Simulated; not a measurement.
Values are calculated unless marked as measured or tabulated.
All-electron atom: La4+ in [Kr] 4d10 5s2 5p5 (the NIST ground configuration). Code: a radial shooting solver on a logarithmic mesh with Libxc functionals. Model: scalar-relativistic Kohn-Sham, PBE, spin-polarised, spherical densities, point nucleus; open shells are filled with parallel spins first (spin-orbit coupling, left out, can overturn this in heavy ions).

Local quantities along the radius. ELF = 1/(1 + alpha^2) is the electron localisation function; alpha = (tau - tau_W)/tau_unif compares the Pauli kinetic energy density with that of the uniform gas (summed over spins); -r V(r) is the screened charge that the Kohn-Sham potential of spin up presents (atomic units); s = |grad rho|/(2 (3 pi^2)^(1/3) rho^(4/3)) is the reduced gradient; 4 pi r^2 rho is in e/bohr. tau is taken from the large components.

r (bohr)	ELF	alpha	-r V(r)	s	4 pi r^2 rho
0.001163	0.999	0.02383	56.70	0.7525	3.349
0.001527	0.999	0.02441	56.58	0.6691	5.267
0.00202	0.999	0.02575	56.43	0.6071	8.281
0.002673	0.999	0.02814	56.22	0.5650	12.79
0.003508	0.999	0.03197	55.97	0.5401	19.05
0.004642	0.999	0.03843	55.62	0.5293	27.84
0.006093	0.998	0.04897	55.18	0.5329	38.69
0.008062	0.995	0.06821	54.59	0.5516	51.47
0.01067	0.989	0.1053	53.84	0.5871	63.86
0.014	0.968	0.1808	52.91	0.6381	72.45
0.01853	0.887	0.3575	51.72	0.6987	74.70
0.02451	0.637	0.7541	50.23	0.7233	70.37
0.03217	0.366	1.317	48.46	0.6137	65.72
0.04257	0.355	1.348	46.28	0.3766	69.99
0.05632	0.591	0.8319	43.74	0.2812	85.62
0.07393	0.745	0.5847	40.85	0.3607	97.75
0.09782	0.646	0.7400	37.44	0.4875	90.16
0.1284	0.362	1.326	33.74	0.4493	73.66
0.1699	0.437	1.134	29.73	0.2275	75.42
0.2248	0.727	0.6132	25.65	0.3031	84.09
0.295	0.691	0.6689	21.72	0.5619	63.29
0.3904	0.226	1.851	17.82	0.6059	33.24
0.5165	0.476	1.048	14.39	0.1750	31.88
0.678	0.768	0.5500	11.36	0.3860	33.02
0.8971	0.525	0.9513	8.762	0.6947	19.07
1.187	0.280	1.605	6.929	0.6244	9.455
1.558	0.666	0.7074	5.910	0.5898	6.694
2.061	0.794	0.5099	5.156	1.144	3.327
2.706	0.483	1.035	4.657	2.548	0.7992
3.58	0.048	4.454	4.453	7.403	0.07244
4.737	0.001	42.79	4.166	31.41	0.001936

On this mesh the ELF has minima near r = 0.037, 0.15, 0.45, 1.2 bohr, which separate the shells, and maxima near 0.0010 (1.00), 0.074 (0.75), 0.26 (0.76), 0.68 (0.77), 2.1 (0.79).

Self-consistent cycle (total energy in hartree, residual of the potential): 1: -8481.801762, 1e+01; 2: -8487.913694, 6e+00; 3: -8490.102631, 4e-01; 4: -8490.106572, 2e-01; 5: -8490.109501, 4e-02; 6: -8490.110579, 3e-03; 7: -8490.110601, 2e-04; 8: -8490.110600, 9e-05; 9: -8490.110599, 4e-06; 10: -8490.110599, 2e-06; 11: -8490.110599, 8e-07; 12: -8490.110599, 7e-08; 13: -8490.110599, 6e-09.

The run behind this needed 0.25 s on one thread of Arm Neoverse V2. The host was shared with other jobs.
